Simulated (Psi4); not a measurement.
F₃Ge, charge +1, singlet (typed; the unrestricted solution is spin-contaminated), at a GFN2-xTB geometry (a state made from the parent by changing its charge), with bond 3-2 at 1.25 times its length; HF/cc-pVDZ (Psi4).

The Psi4 input:
```
memory 2 GB

molecule {
1 1
  F    -1.06955497   -1.29731150    0.03732072
  Ge    0.00000000    0.00000000   -0.00000000
  F     2.07312055   -0.34737610   -0.02846245
  F    -0.58894146    1.57521237   -0.01455076
}

set basis cc-pvdz
set reference uhf
set stability_analysis follow
set scf_type pk

energy('scf')
print_variables()
```

The log (banner, timings and long lists left out):

```
   => Loading Basis Set <=

    Name: CC-PVDZ
    Role: ORBITAL
    Keyword: BASIS

         ---------------------------------------------------------
                                   SCF
               by Justin Turney, Rob Parrish, Andy Simmonett
                          and Daniel G. A. Smith
                              UHF Reference
         ---------------------------------------------------------

  ==> Geometry <==

    Molecular point group: c2v
    Full point group: C2v

    Geometry (in Angstrom), charge = 1, multiplicity = 1:

       Center              X                  Y                   Z               Mass
    ------------   -----------------  -----------------  -----------------  -----------------
         F           -0.000000000000     1.456457464205    -0.901900216356    18.998403162730
         GE           0.000000000000     0.000000000000    -0.061014110372    73.921177761000
         F            0.000000000000     0.000000000000     2.041201168980    18.998403162730
         F            0.000000000000    -1.456457464205    -0.901900216356    18.998403162730

  Running in c2v symmetry.

  Rotational constants: A =      0.20915  B =      0.15278  C =      0.08829 [cm^-1]
  Rotational constants: A =   6270.10037  B =   4580.21463  C =   2646.78080 [MHz]
  Nuclear repulsion =  294.558553860908830

  Charge       = 1
  Multiplicity = 1
  Electrons    = 58
  Nalpha       = 29
  Nbeta        = 29

  ==> Algorithm <==

  SCF Algorithm Type is PK.
  DIIS enabled.
  MOM disabled.
  Fractional occupation disabled.
  Guess Type is SAD.
  Energy threshold   = 1.00e-06
  Density threshold  = 1.00e-06
  Integral threshold = 1.00e-12

  ==> Primary Basis <==

  Basis Set: CC-PVDZ
    Blend: CC-PVDZ
    Number of shells: 29
    Number of basis functions: 69
    Number of Cartesian functions: 74
    Spherical Harmonics?: true
    Max angular momentum: 2

  ==> Integral Setup <==

  Using in-core PK algorithm.
   Calculation information:
      Number of atoms:                   4
      Number of AO shells:              29
      Number of primitives:            156
      Number of atomic orbitals:        74
      Number of basis functions:        69

      Integral cutoff                 1.00e-12
      Number of threads:                 1

  Performing in-core PK
  Using 5834640 doubles for integral storage.
  We computed 81856 shell quartets total.
  Whereas there are 94830 unique shell quartets.

  ==> DiskJK: Disk-Based J/K Matrices <==

[...]
    Wavefunction unstable!
    Rotating orbitals by 0.5 * pi / 2 radians along unstable eigenvector.
    Wavefunction stable under totally symmetric rotations.
[...]
    Lowest totally symmetric eigenvalue: 0.132954
    Lowest UHF->UHF stability eigenvalues:
      B1 0.049185        B2 0.052282        A1 0.132954        A2 0.224918

    Stability analysis over.

  ==> Post-Iterations <==

   @Spin Contamination Metric:   5.148104296E-01
   @S^2 Expected:                0.000000000E+00
   @S^2 Observed:                5.148104296E-01
   @S   Expected:                0.000000000E+00
   @S   Observed:                0.000000000E+00

    Orbital Energies [Eh]
    ---------------------

    Alpha Occupied:

[...]
    Alpha Virtual:

[...]
      19B2     3.967602

    Beta Occupied:

[...]
    Beta Virtual:

[...]
      19B2     3.978219

    Final Occupation by Irrep:
             A1    A2    B1    B2
    DOCC [    14,    2,    5,    8 ]
    SOCC [     0,    0,    0,    0 ]
    NA   [    14,    2,    5,    8 ]
    NB   [    14,    2,    5,    8 ]

  @UHF Final Energy: -2373.29458250181506

   => Energetics <=

    Nuclear Repulsion Energy =            294.5585538609088303
    One-Electron Energy =               -3880.0606665561276714
    Two-Electron Energy =                1212.2075301934034997
    Total Energy =                      -2373.2945825018150572

  UHF NO Occupations:
  HONO-2 :    8 B2 1.9986214
  HONO-1 :   13 A1 1.9977836
  HONO-0 :   14 A1 1.7033788
  LUNO+0 :   15 A1 0.2966212
  LUNO+1 :   16 A1 0.0022164
  LUNO+2 :    9 B2 0.0013786
  LUNO+3 :    6 B1 0.0005155

Computation Completed

Properties will be evaluated at   0.000000,   0.000000,   0.000000 [a0]

Properties computed using the SCF density matrix

 Multipole Moments:

 ------------------------------------------------------------------------------------
     Multipole            Electronic (a.u.)      Nuclear  (a.u.)        Total (a.u.)
 ------------------------------------------------------------------------------------

 L = 1.  Multiply by 2.5417464519 to convert [e a0] to [Debye]
 Dipole X            :          0.0000000            0.0000000            0.0000000
 Dipole Y            :          0.0000000            0.0000000            0.0000000
 Dipole Z            :         -0.0802577            0.3480027            0.2677450
 Magnitude           :                                                    0.2677450

 ------------------------------------------------------------------------------------

  Variable Map:
  ----------------------------------------------------------------------------
[...]
[...]
```
